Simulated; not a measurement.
Which isomer of CHFOSe gives these data?

These gas-phase data were calculated for one isomer of CHFOSe at B3LYP/6-31G* (harmonic, unscaled wavenumbers; equilibrium rotational constants with average atomic masses):

- rotational constants: 11.06, 2.976, 2.345 GHz
- all wavenumbers above 1500 cm⁻¹: 2423, 1906

Candidates:

(1) `O=C(F)[SeH]`, a singlet
(2) `OC(F)=[Se]`, a singlet
(3) `O=C[Se]F`, a singlet

Task: Assign the data to one candidate and say why.

Result: Candidate (1). No mode falls between 3300 and 4000 cm⁻¹, where the O–H stretch of (2) would stand. No mode falls between 2750 and 3290 cm⁻¹, where the C–H stretch of (3) would stand.

The same quantities for all candidates:

```
     rotational constants (GHz)  wavenumbers above 1500 cm⁻¹  E above the lowest, B3LYP/6-31G* (kcal/mol)
(1)         11.06, 2.976, 2.345                   2423, 1906                                          0.0
(2)         11.64, 2.962, 2.361                         3700                                         10.3
(3)         12.16, 3.156, 2.506                   2965, 1823                                         22.8
```

Harmonic stretches to hydrogen usually lie a few per cent above observed fundamentals. Each candidate is one conformer. Programs: an electronic-structure code.

Cost: 6 timed runs behind this (inputs of 5 atoms) needed 16 to 63 s of wall time each (median 31 s), on one thread of Arm Neoverse V1. Launch command: `dft run input.yaml --threads 1 --pin off --max-ram 2610MiB --events-out events.jsonl --progress --plain --runs-dir runs`. The hosts were shared with other jobs. The program was a development build.
